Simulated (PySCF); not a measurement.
CH$_{6}$Cl$_{2}$Si$_{2}$ (SMILES [SiH3]C[SiH](Cl)Cl), singlet, at a GFN2-xTB geometry.

PySCF was given this input:
```python
from pyscf import gto, scf, dft, solvent

mol = gto.Mole()
mol.atom = '''
    Si   -1.75159161   -1.56782734    0.46426424
    C    -0.38162621   -1.28857151   -0.84199450
    Si    0.72361079    0.23196218   -0.60584314
    Cl   -0.39993930    1.91005866   -0.63522526
    Cl    1.68427694    0.11520575    1.16692994
    H    -2.47477116   -2.78551388    0.08787841
    H    -2.66742645   -0.42788096    0.46391080
    H    -1.14261544   -1.74099398    1.78236617
    H    -0.85367097   -1.22662164   -1.82258215
    H     0.24969254   -2.17679907   -0.86853897
    H     1.73654047    0.36185601   -1.64794216
'''
mol.basis = '6-31g'
mol.verbose = 4
mol.build()

mf = dft.RKS(mol)
mf.xc = 'pbe0'
mf = mf.PCM()
mf.with_solvent.method = 'IEF-PCM'
mf.with_solvent.eps = 7.4257
mf.kernel()
```

Task: What does this run give for the dipole moment, total energy, number of basis functions, HOMO-LUMO gap?

Result: 
The dipole moment is 3.73 D. The total energy is -1540.4029 Eh, the number of basis functions is 73 and the HOMO-LUMO gap is 9.10 eV.

Task: Roughly what does it cost on one core?

Result: very roughly 40 core-seconds.
